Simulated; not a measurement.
Species: Mo2+. Configuration: [Ar] 3d10 4s1 4p6 4d5 (not the ground configuration).

Calculated with a radial shooting solver on a logarithmic mesh with Libxc functionals: Dirac Kohn-Sham, PBEsol, spin-unpolarised, spherical densities, point nucleus; open shells are shared between the two j in proportion to 2j + 1.

Energy parts (Ry):
| part | energy |
|---|---|
| total | -8087.81214 |
| kinetic | 8385.52083 |
| electron-nucleus | -19483.72257 |
| Hartree | 3251.96355 |
| exchange-correlation | -241.57395 |

Orbitals (lengths in bohr, moments of r in powers of bohr; r(90%) holds 90 % of the orbital's charge):
orbital  occ.  eigenvalue (Ry)  r(90%)      <r^4>
1s1/2       2        -1457.074  0.0630  7.218e-06
2s1/2       2        -207.1932   0.238   0.001336
2p1/2       2        -190.7795   0.214  0.0008869
2p3/2       4        -182.9536   0.220  0.0009930
3s1/2       2        -36.63269   0.634    0.06888
3p1/2       2        -30.38612   0.641    0.07129
3p3/2       4        -29.09642   0.656    0.07833
3d3/2       4        -18.04177   0.661    0.08161
3d5/2       6        -17.79741   0.666    0.08413
4s1/2       1         -6.24761    1.59      2.796
4p1/2       2         -4.44920    1.77      4.207
4p3/2       4         -4.25828    1.81      4.634
4d3/2       2         -1.63879    2.61      19.88
4d5/2       3         -1.61884    2.63      20.58
5s1/2       0         -1.32217    4.17      128.9
5p1/2       0         -0.95443    4.97      258.5
5p3/2       0         -0.93209    5.06      279.1

The highest occupied level is 4d5/2 at -22.025 eV. Summed over all electrons, <r^2> = 32.07 bohr^2, which gives a Langevin (diamagnetic) susceptibility term of -25.4 x 10^-6 cm^3/mol. The density falls to 0.001 e/bohr^3 at r = 3.61 bohr.

Timing: the run behind this needed 0.13 s of wall time on one thread (processor not recorded).
